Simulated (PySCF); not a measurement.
Spinor energies of Np⁴⁸⁺ (neptunium, charge +48)

Start: [Kr] 4d9; 4d3/2 filled at m_j = -3/2, -1/2, +1/2, +3/2; 4d5/2 filled at m_j = -3/2, -1/2, +1/2, +3/2, +5/2. Calculated with PySCF 2.14 in an uncontracted even-tempered set (16 s from 6.8 bohr⁻², ratio 2.8; 14 p from 8.9 bohr⁻², ratio 2.8; 9 d from 8.9 bohr⁻², ratio 2.8; 3 f from 39 bohr⁻², ratio 3): generalised Hartree-Fock with the X2C-1e Hamiltonian and a Gaussian nucleus; one run each with spin-orbit coupling (SO) switched off, then screened by Boettger's factors.

```tsv
spinor shell	electrons	ε, spin-free (eV)	ε, screened SO (eV)	weight of nominal j (screened SO)	rms radius, screened SO (bohr)
1s1/2	2	-121712.3	-121627.9	1.000	0.0150
2s1/2	2	-24891.5	-24864.5	1.000	0.0609
2p1/2	2	-21059.5	-24045.3	1.000	0.0510
3s1/2	2	-8064.2	-8055.3	1.000	0.154
3p1/2	2	-6982.0	-7687.1	1.000	0.146
3p3/2	4	-6982.0	-6724.5	1.000	0.165
3d3/2	4	-6043.8	-6158.2	1.000	0.143
3d5/2	6	-6043.8	-5962.0	1.000	0.147
4s1/2	2	-3538.7	-3535.5	1.000	0.319
4p1/2	2	-3142.1	-3369.9	1.000	0.317
4p3/2	4	-3142.1	-3057.1	1.000	0.352
4d3/2	4	-2774.1	-2810.0	0.999	0.334
4d5/2	5	-2774.1	-2748.1	0.999	0.343
```

(1) Where does 2p3/2 lie, and what is the 2p spin-orbit splitting (screened SO)?

```json
{"quantity": "E (hartree)", "spin-free": "-27179.58541", "screened SO": "-27271.63966"}
{"quantity": "M_J", "spin-free": "5/2", "screened SO": "5/2"}
{"quantity": "⟨J²⟩", "spin-free": "8.750", "screened SO": "8.750"}
{"quantity": "⟨L²⟩", "spin-free": "6.000", "screened SO": "6.246"}
{"quantity": "⟨S²⟩", "spin-free": "0.750", "screened SO": "0.996"}
```

Each row is a mean over spinors that exchange with the open shell spreads.

Breit and QED terms are absent; they matter most for the inner s and p1/2 levels.

Densities and radii are taken from the X2C orbitals without a picture-change correction, which distorts them close to the nucleus.

Without spin-orbit coupling the j labels of p, d and f shells carry no meaning; the spin-free column gives the mean over the occupied spinors of each nl shell.

Answers

(1) At -20005.4 eV, 4039.9 eV above 2p1/2.
